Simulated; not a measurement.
Results of a calculation; reference values are marked as such.
Species: Ar I. Configuration: [He] 2s2 2p4 3s2 3p6 4f2 (not the ground configuration). Level of theory: Dirac Kohn-Sham, PBE, spin-unpolarised, spherical densities, point nucleus; open shells are shared between the two j in proportion to 2j + 1 (a radial shooting solver on a logarithmic mesh with Libxc functionals).

Unscreened Slater integrals over Kohn-Sham orbitals (eV). Large and small components are both included.

| integral | value |
|---|---|
| F0(4f7/2,4f7/2) | 2.2899 |
| F2(4f7/2,4f7/2) | 1.2582 |
| F4(4f7/2,4f7/2) | 0.83493 |
| F6(4f7/2,4f7/2) | 0.61592 |
| F0(4f7/2,4f5/2) | 2.2899 |
| F2(4f7/2,4f5/2) | 1.2582 |
| F4(4f7/2,4f5/2) | 0.83493 |
| G2(4f7/2,4f5/2) | 1.2582 |
| G4(4f7/2,4f5/2) | 0.83493 |
| G6(4f7/2,4f5/2) | 0.61591 |
| F0(4f7/2,3p3/2) | 2.8888 |
| F2(4f7/2,3p3/2) | 0.10683 |
| G2(4f7/2,3p3/2) | 0.0060339 |
| G4(4f7/2,3p3/2) | 0.0038574 |
| F0(4f7/2,3p1/2) | 2.8888 |
| G4(4f7/2,3p1/2) | 0.0037810 |
| F0(4f5/2,4f5/2) | 2.2899 |
| F2(4f5/2,4f5/2) | 1.2582 |
| F4(4f5/2,4f5/2) | 0.83493 |
| F0(4f5/2,3p3/2) | 2.8888 |
| F2(4f5/2,3p3/2) | 0.10684 |
| G2(4f5/2,3p3/2) | 0.0060344 |
| G4(4f5/2,3p3/2) | 0.0038577 |
| F0(4f5/2,3p1/2) | 2.8888 |
| G2(4f5/2,3p1/2) | 0.0059159 |
| F0(3p3/2,3p3/2) | 18.810 |
| F2(3p3/2,3p3/2) | 9.4678 |
| F0(3p3/2,3p1/2) | 18.854 |
| G2(3p3/2,3p1/2) | 9.4865 |
| F0(3p1/2,3p1/2) | 18.897 |

The run behind this took 0.13 s on one thread (processor not recorded).
